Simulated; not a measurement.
Ideal-gas functions of C2H3Br3 (`CC(Br)(Br)Br`) at 800 K and 1 bar, from a frequency run at PBE0-D4/def2-TZVP.

Molar mass 266.76 g/mol, point group C3v (symmetry number 3), electronic degeneracy 1, moments of inertia 475.837, 475.842, 802.738 u Å². Harmonic wavenumbers (cm⁻¹, unscaled): 150, 150, 220, 279, 279, 310, 422, 644, 644, 1080, 1086, 1086, 1403, 1465, 1466, 3066, 3157, 3157.

Use S(trans) = R[1.5 ln M + 2.5 ln T − 1.1517]; rotational temperatures θ = 24.2544 K / I; S(rot) = R[ln(√π/σ · √(T³/θAθBθC)) + 1.5]; for each mode x = 1.438777 ν̃/T, S = R[x/(eˣ − 1) − ln(1 − e⁻ˣ)] and H = RT x/(eˣ − 1); 1 cm⁻¹ = 0.0119627 kJ/mol; R = 8.31446 J/(mol·K).

Problem. By hand: the entropy, in J/(mol·K).

Solution. Translation 199.0. Rotation: θ = 0.051, 0.051, 0.0302 K, giving 130.8. Vibration, mode by mode: 19.23, 19.23, 16.08, 14.13, 14.13, 13.28, 10.80, 7.54, 7.54, 3.99, 3.96, 3.96, 2.52, 2.31, 2.31, 0.22, 0.19, 0.19, in all 141.6. Electronic 0.0. Sum 471.4 J/(mol·K).

Problem. By hand: H − E and G − E in kJ/mol, counted from the electronic energy.

Solution. Zero-point energy ½ × 20064 × 0.0119627 = 120.0; thermal vibration 54.8; translation, rotation and pV give 4 RT = 26.6. H − E = 201.4 kJ/mol, and G − E = 201.4 − 800 × 471.4/1000 = -175.7 kJ/mol.

Vibration gives 30 % of the entropy.

Wall-clock times of runs on this molecule (8 atoms): PBE0-D4/def2-TZVP relaxation, 27 s; PBE0-D4/def2-TZVP vibrational analysis, 96 s. They ran on one NVIDIA H100 GPU, with 2 threads of AMD EPYC 7R13. The hosts and some GPUs were shared, so the times are rough. The program was a development build.
